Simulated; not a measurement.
Ac XVI, 74 electrons, occupied as [Xe] 4f14 5d6. Calculated with a radial shooting solver on a logarithmic mesh with Libxc functionals: scalar-relativistic Kohn-Sham, r2SCAN, spin-polarised, spherical densities, finite nucleus; open shells are filled with parallel spins first (spin-orbit coupling, left out, can overturn this in heavy ions); meta-GGA in the generalised Kohn-Sham scheme; Fermi nuclear charge, rms radius 5.6697 fm.

Radial electron density D(r) = 4 pi r^2 rho(r):

r (bohr),D(r) (e/bohr),spin D(r)
0.001319,26.73,-0.000347
0.001511,31.77,-0.000409
0.001745,37.92,-0.000484
0.001999,44.55,-0.000564
0.002309,52.44,-0.000656
0.002666,61.20,-0.000755
0.003055,70.15,-0.000853
0.003528,80.16,-0.000958
0.004042,89.85,-0.00105
0.004668,99.92,-0.00114
0.00539,109.3,-0.00122
0.006176,116.9,-0.00127
0.007132,123.0,-0.00129
0.008171,126.4,-0.00127
0.009437,127.2,-0.00120
0.0109,125.3,-0.00104
0.01249,121.5,-0.000708
0.01442,116.7,0.0000581
0.01652,113.1,0.00162
0.01908,112.4,0.00510
0.02204,116.7,0.0123
0.02525,126.2,0.0254
0.02916,140.7,0.0507
0.0334,155.7,0.0920
0.03858,168.4,0.163
0.04455,173.1,0.271
0.05104,168.2,0.412
0.05895,155.4,0.597
0.06808,141.9,0.794
0.07799,136.0,0.946
0.09007,141.5,1.00
0.1032,154.3,0.891
0.1192,164.7,0.596
0.1376,160.4,0.216
0.1577,140.8,-0.0178
0.1821,114.6,0.105
0.2086,99.47,0.654
0.241,101.1,1.47
0.2783,112.3,1.99
0.3188,116.0,1.77
0.3682,103.0,0.867
0.4218,79.34,0.0443
0.4872,54.84,0.163
0.5626,39.80,1.75
0.6446,33.65,4.06
0.7444,29.54,6.06
0.8529,23.77,6.47
0.985,15.75,5.27
1.138,8.335,3.28
1.303,3.637,1.62
1.505,1.158,0.574
1.724,0.2977,0.159
1.991,0.05061,0.0286
2.3,0.005809,0.00339
2.635,0.0004959,0.000293

D(r) has 4 maxima, at r = 0.00914, 0.0442, 0.124, 0.309 bohr, and minima at 0.0182, 0.0786, 0.221 bohr, inside which lie 1.85, 10.89, 30.13 electrons.

Run time: the run behind this took 0.23 s of wall time on one thread (processor not recorded).
